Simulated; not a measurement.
Results of a calculation; reference values are marked as such.
Polarisability of the radium ion Ra8+, [Hg], at imaginary frequency. Code: a radial shooting solver on a logarithmic mesh with Libxc functionals. Model: non-relativistic Kohn-Sham, PBE, spin-polarised, spherical densities, point nucleus; relativity is left out, which matters for an element this heavy. Response by self-consistent Sternheimer equations with the Hartree and adiabatic LDA kernel.

w (hartree)  alpha1(iw) (bohr^3)  alpha2(iw) (bohr^5)
0.00266                    4.881                7.711
0.0143                     4.879                7.710
0.0360                     4.869                7.707
0.0697                     4.836                7.694
0.118                      4.753                7.662
0.186                      4.579                7.592
0.280                      4.257                7.445
0.413                      3.744                7.159
0.605                      3.062                6.627
0.892                      2.333                5.723
1.35                       1.691                4.403
2.12                       1.172                2.886
3.59                      0.7148                1.571
6.94                      0.3173               0.6508
17.5                     0.08420               0.1436

Static values: alpha1 = 4.881 bohr^3 (0.7233 angstrom^3; uncoupled 9.255), alpha2 = 7.711 bohr^5, alpha3 = 28.31 bohr^7. C6 = 17.41, C8 = 176.0, triple-dipole C9 = 55.00 atomic units. One-pole (London) frequency 4 C6 / (3 alpha1^2) = 0.974 hartree, against 4.014 for minus the highest occupied eigenvalue.

Timing: the run behind this took 3.1 s (wall time) on one thread (processor not recorded).
